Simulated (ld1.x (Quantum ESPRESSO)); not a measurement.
Pseudopotential generation for curium: PAW, PBE, scalar-relativistic.

curium, PAW, made with ld1.x (Quantum ESPRESSO) 7.5 (PBE, scalar-relativistic). Core [Xe] 4f14 5d10 5f7, reference 6s2 6p6 6d1.5 7s1.5 7p0. Waves: 6s (bound): rcut 2.05, rcutus 2.65 bohr; 7s (bound): rcut 2.05, rcutus 2.65 bohr; 6p (bound): rcut 2.20, rcutus 2.35 bohr; 7p (bound, empty): rcut 2.20, rcutus 2.35 bohr; 6d (bound): rcut 2.20, rcutus 2.90 bohr; 6d channel at 1.85 Ry: rcut 2.20, rcutus 2.90 bohr; 6f channel at 0.25 Ry: rcut 2.65, rcutus 3.05 bohr. Local part: all-electron potential smoothed inside 1.95 bohr (lloc = -1). Core correction: a·sin(br)/r model core, default radius (ld1.x builds one for every PAW set, though the input has nlcc=.false.). Augmentation charge: BESSEL, radius 1.90 bohr.

All-electron outer shells of the reference configuration (PBE, scalar-relativistic, ld1.x):

```json
{"shell": "5d", "level (eV)": "-120.65", "outermost node (bohr)": "0.40", "outermost maximum (bohr)": "0.73"}
{"shell": "6s", "level (eV)": "-55.64", "outermost node (bohr)": "0.72", "outermost maximum (bohr)": "1.23"}
{"shell": "6p", "level (eV)": "-25.57", "outermost node (bohr)": "0.82", "outermost maximum (bohr)": "1.49"}
{"shell": "5f", "level (eV)": "-6.40", "outermost node (bohr)": "0.40", "outermost maximum (bohr)": "0.91"}
{"shell": "7s", "level (eV)": "-4.39", "outermost node (bohr)": "1.60", "outermost maximum (bohr)": "3.27"}
{"shell": "6d", "level (eV)": "-1.81", "outermost node (bohr)": "0.98", "outermost maximum (bohr)": "2.28"}
{"shell": "7p", "level (eV)": "-1.08", "outermost node (bohr)": "2.07", "outermost maximum (bohr)": "4.88"}
```

Problem. Estimate the cutoffs (Ry, on a coarse ladder) from which the occupation-weighted sum of valence levels, in a spherical-Bessel basis at the reference potential, stays within 10 and 1 mRy of its value at 400 Ry.

Solution. 15 Ry and 25 Ry.

Problem. Does the potential have ghost states?

Solution. No extra level below or beside the all-electron valence levels (s, p, d, f tested). The logarithmic derivative shows an extra or strongly shifted pseudo pole above the reference energy (f near 1.11 Ry).

Problem. Is the overlap operator S = 1 + Σ q|β⟩⟨β| positive definite (Bessel basis up to 400 Ry)?

Solution. Barely: its lowest eigenvalue is 0.021 (s channel).

Its largest configuration-test error is 0.0 meV (6s2 6p6 6d1 7s2 7p0). Test run stopped at test 2 of 7 (negative rho).

Timing: the run behind this needed 1.6 s of wall time on one thread (processor not recorded).
